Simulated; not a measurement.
C12H14Mo⁺, that is MoCp2(C2H4) with one electron fewer. Charge 1, multiplicity 2. Geometry PBE-D4/def2-SVP, that of the neutral singlet; atoms count from 1.

```xyz
27

Mo    0.037   -0.008    0.014
C     1.889    1.047    0.736
C     0.778    1.524    1.533
C    -0.076    2.238    0.638
C     0.479    2.186   -0.684
C     1.690    1.436   -0.645
H     2.773    0.536    1.129
H     0.672    1.459    2.622
H    -1.008    2.742    0.918
H     0.045    2.642   -1.581
H     2.378    1.270   -1.481
C    -0.378   -2.151   -0.813
C    -0.831   -2.120    0.548
C     0.276   -1.821    1.394
C     1.432   -1.696    0.531
C     1.024   -1.876   -0.847
H    -1.005   -2.350   -1.689
H    -1.859   -2.290    0.885
H     0.267   -1.789    2.490
H     2.463   -1.558    0.870
H     1.673   -1.916   -1.729
C    -2.184    0.380   -0.057
C    -1.670    0.375   -1.410
H    -2.817   -0.457    0.276
H    -2.512    1.331    0.390
H    -1.611    1.326   -1.961
H    -1.926   -0.461   -2.079
```

In the def2 sets Mo takes a core potential; there is no spin–orbit coupling. Single mean-field runs in def2-TZVP are fitted with def2-universal-jkfit.

Problem. Estimate the Mulliken populations from the PBE0/def2-TZVP orbitals of the program.

Solution. 
```tsv
atom	charge (e)	spin (α − β)	d electrons
Mo1	0.45	1.14	4.33
C2	-0.22	0.00	–
C3	-0.05	0.00	–
C4	-0.14	-0.02	–
C5	-0.15	-0.02	–
C6	-0.04	0.00	–
H7	0.17	0.00	–
H8	0.18	0.00	–
H9	0.17	0.00	–
H10	0.17	0.00	–
H11	0.18	0.00	–
C12	-0.14	-0.02	–
C13	-0.15	-0.02	–
C14	-0.04	0.00	–
C15	-0.22	0.00	–
C16	-0.05	0.00	–
H17	0.17	0.00	–
H18	0.17	0.00	–
H19	0.18	0.00	–
H20	0.17	0.00	–
H21	0.18	0.00	–
C22	-0.29	-0.04	–
C23	-0.29	-0.04	–
H24	0.14	0.00	–
H25	0.15	0.00	–
H26	0.14	0.00	–
H27	0.15	0.00	–
```
Mulliken values and Mayer orders depend strongly on the basis.

Problem. Where does the spin sit?

Solution. Summed by element: Mo 1.14, C -0.17, H 0.03, of 1 unpaired in all. Largest on single atoms: Mo1 1.14, C22 -0.04, C23 -0.04.

Problem. And the Mayer bond orders between bonded heavy atoms (over 0.3)?

Solution. Mo1–C2 0.50 (2.25 Å); Mo1–C3 0.42 (2.28 Å); Mo1–C4 0.44 (2.33 Å); Mo1–C5 0.43 (2.34 Å); Mo1–C6 0.41 (2.29 Å); Mo1–C12 0.44 (2.33 Å); Mo1–C13 0.43 (2.34 Å); Mo1–C14 0.41 (2.29 Å); Mo1–C15 0.50 (2.25 Å); Mo1–C16 0.42 (2.28 Å); Mo1–C22 0.71 (2.26 Å); Mo1–C23 0.71 (2.26 Å); C2–C3 1.17 (1.45 Å); C2–C6 1.16 (1.45 Å); C3–C4 1.21 (1.43 Å); C4–C5 1.17 (1.44 Å); C5–C6 1.21 (1.43 Å); C12–C13 1.17 (1.44 Å); C12–C16 1.21 (1.43 Å); C13–C14 1.21 (1.43 Å); C14–C15 1.16 (1.45 Å); C15–C16 1.17 (1.45 Å); C22–C23 1.16 (1.45 Å).
